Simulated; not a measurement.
No10+, 92 electrons, occupied as [Rn] 5f6. Calculated with a radial shooting solver on a logarithmic mesh with Libxc functionals: scalar-relativistic Kohn-Sham, PBE, spin-polarised, spherical densities, finite nucleus; open shells are filled with parallel spins first (spin-orbit coupling, left out, can overturn this in heavy ions); Fermi nuclear charge, rms radius 5.9 fm (estimated from 0.836 A^(1/3) + 0.57 fm).

Normalised radial functions P(r) = r R(r), r in bohr:

r,5d down,6p up,6p down
0.001773,0.0002,0.0106,0.0104
0.002365,0.0005,0.0165,0.0162
0.003154,0.0010,0.0254,0.0250
0.004173,0.0021,0.0383,0.0377
0.005566,0.0043,0.0577,0.0568
0.007423,0.0090,0.0850,0.0836
0.009822,0.0180,0.1200,0.1180
0.0131,0.0361,0.1633,0.1605
0.01747,0.0702,0.2067,0.2032
0.02312,0.1284,0.2335,0.2296
0.03083,0.2248,0.2185,0.2148
0.04113,0.3603,0.1301,0.1279
0.05441,0.5054,-0.0346,-0.0341
0.07258,0.5920,-0.2315,-0.2276
0.0968,0.4873,-0.3186,-0.3132
0.1281,0.1083,-0.1596,-0.1568
0.1708,-0.4650,0.2110,0.2076
0.226,-0.8202,0.4415,0.4341
0.3015,-0.5325,0.1806,0.1773
0.4021,0.3835,-0.4141,-0.4074
0.532,1.2269,-0.6152,-0.6040
0.7096,1.3809,-0.0253,-0.0244
0.9464,0.8945,0.8214,0.8085
1.252,0.3649,1.0947,1.0911
1.67,0.0835,0.7223,0.7339
2.228,0.0095,0.2540,0.2642
2.947,0.0005,0.0455,0.0487
3.931,0.0000,0.0031,0.0034

5d down: eigenvalue -328.58 eV, 2 radial nodes at r = 0.136, 0.361 bohr, <r> = 0.694 bohr, 90 % of the charge inside 1.000 bohr. 6p up: eigenvalue -176.24 eV, 4 radial nodes at r = 0.0517, 0.146, 0.330, 0.715 bohr, <r> = 1.26 bohr, 90 % of the charge inside 1.77 bohr. 6p down: eigenvalue -173.62 eV, 4 radial nodes at r = 0.0517, 0.146, 0.330, 0.715 bohr, <r> = 1.27 bohr, 90 % of the charge inside 1.78 bohr.

The calculation behind this took 0.33 s of wall time on one thread (processor not recorded).
